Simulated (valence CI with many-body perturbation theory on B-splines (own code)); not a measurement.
Results of a calculation; reference values are marked as such.
**Energy levels of Rg⁷⁸⁺**

Level of theory: valence CI with perturbative core correlation (CI+MBPT): five valence electrons over a frozen Dirac-Fock core [Ar] 3d10, a basis of 9 s, 9 p, 8 d, 6 f, 3 g, 1 h functions for each j, with the one-electron correlation potential Σ1 (screened to all orders), the two-electron term Σ2, the three-electron term Σ3, Breit, model QED; selected single and double excitations, second order for the rest (own B-spline code, finite nucleus).

The last digits are not significant, and no measured levels were compared; by estimate large intervals hold to a few tenths of a per cent, small ones and those within an open d or f shell to about a per cent. Among the levels kept, up to 610 cm⁻¹ of a level comes from second order outside the variational space, and about a tenth of that is noise between levels of different J, which matters for small intervals. The start configuration was taken from a lighter ion of the sequence.

Levels 1 to 45 of 63, with energies above the lowest level, (4s^2 4p1/2^2 4p3/2) J=3/2. "Leading %" is the weight of the configuration and term that name the level; weights of strongly mixed levels are sums over their largest components and can fall short. In the jj column 3d3/2^4 stands for four electrons in 3d with j = 3/2.

| No. | Configuration | Term | J | E (eV) | Leading % | Second component | Leading jj | g |
| --- | --- | --- | --- | --- | --- | --- | --- | --- |
| 1 | 4s²4p³ | ²P° | 3/2 | 0.0 | 49 | 28 % 4s²4p³ ²D° | 4s^2 4p1/2^2 4p3/2 (100 %) | 1.325 |
| 2 | 4s²4p²4d | ²D | 3/2 | 294.8 | 43 | 32 % 4s²4p²4d ⁴F | 4s^2 4p1/2^2 4d3/2 (100 %) | 0.782 |
| 3 | 4s²4p²4d | ²D | 5/2 | 471.2 | 37 | 18 % 4s²4p²4d ⁴D | 4s^2 4p1/2^2 4d5/2 (100 %) | 1.189 |
| 4 | 4s²4p²4f | ²F° | 5/2 | 785.0 | 42 | 29 % 4s²4p²4f ⁴G° | 4s^2 4p1/2^2 4f5/2 (100 %) | 0.844 |
| 5 | 4s²4p²4f | ²F° | 7/2 | 841.9 | 38 | 17 % 4s²4p²4f ⁴F° | 4s^2 4p1/2^2 4f7/2 (100 %) | 1.131 |
| 6 | 4s²4p³ | ⁴S° | 3/2 | 888.7 | 55 | 44 % 4s²4p³ ²D° | 4s^2 4p1/2 4p3/2^2 (100 %) | 1.455 |
| 7 | 4s²4p³ | ²D° | 5/2 | 897.5 | 99 |  | 4s^2 4p1/2 4p3/2^2 (99 %) | 1.184 |
| 8 | 4s²4p³ | ²P° | 1/2 | 909.7 | 100 |  | 4s^2 4p1/2 4p3/2^2 (100 %) | 0.644 |
| 9 | 4s4p⁴ | ⁴P | 5/2 | 1099.1 | 66 | 31 % 4s4p⁴ ²D | 4s 4p1/2^2 4p3/2^2 (98 %) | 1.453 |
| 10 | 4s4p⁴ | ²S | 1/2 | 1126.1 | 62 | 23 % 4s4p⁴ ⁴P | 4s 4p1/2^2 4p3/2^2 (94 %) | 1.997 |
| 11 | 4s4p⁴ | ²P | 3/2 | 1127.6 | 48 | 31 % 4s4p⁴ ²D | 4s 4p1/2^2 4p3/2^2 (90 %) | 1.177 |
| 12 | 4s²4p²4d | ⁴F | 5/2 | 1180.8 | 46 | 44 % 4s²4p²4d ²F | 4s^2 4p1/2 4p3/2 4d3/2 (99 %) | 0.957 |
| 13 | 4s²4p²4d | ⁴F | 3/2 | 1182.8 | 40 | 26 % 4s²4p²4d ⁴D | 4s^2 4p1/2 4p3/2 4d3/2 (98 %) | 0.884 |
| 14 | 4s²4p²4d | ⁴D | 1/2 | 1182.8 | 80 | 13 % 4s²4p²4d ²P | 4s^2 4p1/2 4p3/2 4d3/2 (99 %) | 0.190 |
| 15 | 4s²4p²4d | ²G | 7/2 | 1190.4 | 57 | 25 % 4s²4p²4d ²F | 4s^2 4p1/2 4p3/2 4d3/2 (99 %) | 1.004 |
| 16 | 4s²4p²4d | ²D | 5/2 | 1217.1 | 38 | 24 % 4s²4p²4d ²F | 4s^2 4p1/2 4p3/2 4d3/2 (98 %) | 1.133 |
| 17 | 4s²4p²4d | ²D | 3/2 | 1221.6 | 36 | 26 % 4s²4p²4d ²P | 4s^2 4p1/2 4p3/2 4d3/2 (91 %) | 1.181 |
| 18 | 4s²4p²4d | ²P | 1/2 | 1222.8 | 39 | 32 % 4s²4p²4d ⁴P | 4s^2 4p1/2 4p3/2 4d3/2 (96 %) | 1.667 |
| 19 | 4s²4p²4d | ⁴D | 7/2 | 1343.2 | 49 | 36 % 4s²4p²4d ⁴F | 4s^2 4p1/2 4p3/2 4d5/2 (100 %) | 1.302 |
| 20 | 4s²4p²4d | ²G | 9/2 | 1353.4 | 65 | 34 % 4s²4p²4d ⁴F | 4s^2 4p1/2 4p3/2 4d5/2 (100 %) | 1.173 |
| 21 | 4s²4p²4d | ²P | 3/2 | 1356.3 | 48 | 23 % 4s²4p²4d ⁴P | 4s^2 4p1/2 4p3/2 4d5/2 (99 %) | 1.316 |
| 22 | 4s²4p²4d | ²F | 5/2 | 1359.7 | 39 | 26 % 4s²4p²4d ²D | 4s^2 4p1/2 4p3/2 4d5/2 (99 %) | 1.099 |
| 23 | 4s²4p²4d | ⁴P | 5/2 | 1374.9 | 42 | 36 % 4s²4p²4d ²D | 4s^2 4p1/2 4p3/2 4d5/2 (98 %) | 1.295 |
| 24 | 4s²4p²4d | ²F | 7/2 | 1378.5 | 68 | 18 % 4s²4p²4d ⁴F | 4s^2 4p1/2 4p3/2 4d5/2 (99 %) | 1.134 |
| 25 | 4s²4p²4d | ²D | 3/2 | 1383.1 | 60 | 23 % 4s²4p²4d ²P | 4s^2 4p1/2 4p3/2 4d5/2 (99 %) | 0.936 |
| 26 | 4s²4p²4d | ²P | 1/2 | 1384.9 | 55 | 38 % 4s²4p²4d ²S | 4s^2 4p1/2 4p3/2 4d5/2 (99 %) | 1.218 |
| 27 | 4s4p³4d | ⁴D° | 5/2 | 1390.5 | 29 | 16 % 4s4p³4d ⁶D° | 4s 4p1/2^2 4p3/2 4d3/2 (98 %) | 1.232 |
| 28 | 4s4p³4d | ⁴D° | 3/2 | 1391.3 | 30 | 19 % 4s4p³4d ⁶D° | 4s 4p1/2^2 4p3/2 4d3/2 (98 %) | 1.233 |
| 29 | 4s4p³4d | ⁴P° | 1/2 | 1392.1 | 48 | 24 % 4s4p³4d ⁶D° | 4s 4p1/2^2 4p3/2 4d3/2 (99 %) | 2.258 |
| 30 | 4s4p³4d | ²F° | 7/2 | 1400.4 | 27 | 22 % 4s4p³4d ⁴F° | 4s 4p1/2^2 4p3/2 4d3/2 (98 %) | 1.207 |
| 31 | 4s4p³4d | ²D° | 3/2 | 1416.4 | 35 | 14 % 4s4p³4d ⁴D° | 4s 4p1/2^2 4p3/2 4d3/2 (93 %) | 1.006 |
| 32 | 4s4p³4d | ²F° | 5/2 | 1423.7 | 36 | 20 % 4s4p³4d ⁴G° | 4s 4p1/2^2 4p3/2 4d3/2 (96 %) | 0.925 |
| 33 | 4s4p³4d | ⁴D° | 1/2 | 1425.4 | 44 | 30 % 4s4p³4d ²P° | 4s 4p1/2^2 4p3/2 4d3/2 (95 %) | 0.539 |
| 34 | 4s²4p4d² | ⁴G° | 5/2 | 1482.5 | 48 | 36 % 4s²4p4d² ²F° | 4s^2 4p1/2 4d3/2^2 (96 %) | 0.758 |
| 35 | 4s²4p4d² | ²P° | 1/2 | 1515.8 | 48 | 34 % 4s²4p4d² ⁴D° | 4s^2 4p1/2 4d3/2^2 (95 %) | 0.641 |
| 36 | 4s²4p4d² | ²D° | 3/2 | 1523.8 | 40 | 30 % 4s²4p4d² ⁴F° | 4s^2 4p1/2 4d3/2^2 (93 %) | 0.805 |
| 37 | 4s4p³4d | ⁴F° | 9/2 | 1550.1 | 51 | 24 % 4s4p³4d ⁶D° | 4s 4p1/2^2 4p3/2 4d5/2 (99 %) | 1.325 |
| 38 | 4s4p³4d | ²D° | 5/2 | 1567.4 | 30 | 22 % 4s4p³4d ⁴D° | 4s 4p1/2^2 4p3/2 4d5/2 (98 %) | 1.358 |
| 39 | 4s4p³4d | ⁴D° | 7/2 | 1575.5 | 31 | 21 % 4s4p³4d ²F° | 4s 4p1/2^2 4p3/2 4d5/2 (96 %) | 1.255 |
| 40 | 4s4p³4d | ²D° | 3/2 | 1578.5 | 37 | 17 % 4s4p³4d ⁴D° | 4s 4p1/2^2 4p3/2 4d5/2 (96 %) | 1.109 |
| 41 | 4s4p³4d | ⁴D° | 7/2 | 1586.4 | 33 | 28 % 4s4p³4d ²F° | 4s 4p1/2^2 4p3/2 4d5/2 (94 %) | 1.209 |
| 42 | 4s4p³4d | ²P° | 1/2 | 1596.9 | 50 | 29 % 4s4p³4d ⁴D° | 4s 4p1/2^2 4p3/2 4d5/2 (98 %) | 0.733 |
| 43 | 4s4p³4d | ²P° | 3/2 | 1600.3 | 32 | 14 % 4s4p³4d ²D° | 4s 4p1/2^2 4p3/2 4d5/2 (93 %) | 1.325 |
| 44 | 4s4p³4d | ²D° | 5/2 | 1604.7 | 35 | 22 % 4s4p³4d ²F° | 4s 4p1/2^2 4p3/2 4d5/2 (93 %) | 1.106 |
| 45 | 4s²4p4d² | ⁴G° | 7/2 | 1647.8 | 42 | 13 % 4s²4p4d² ²G° | 4s^2 4p1/2 4d3/2 4d5/2 (83 %) | 1.000 |

The ionisation energy to 4s²4p² ³P0 of the next ion comes out as 6436.9 eV. All 63 levels together are meant to be complete up to 1716.9 eV.

Run time: the run behind this took 4.2 min of wall time on one thread of Arm Neoverse V1. The host was shared with other jobs.
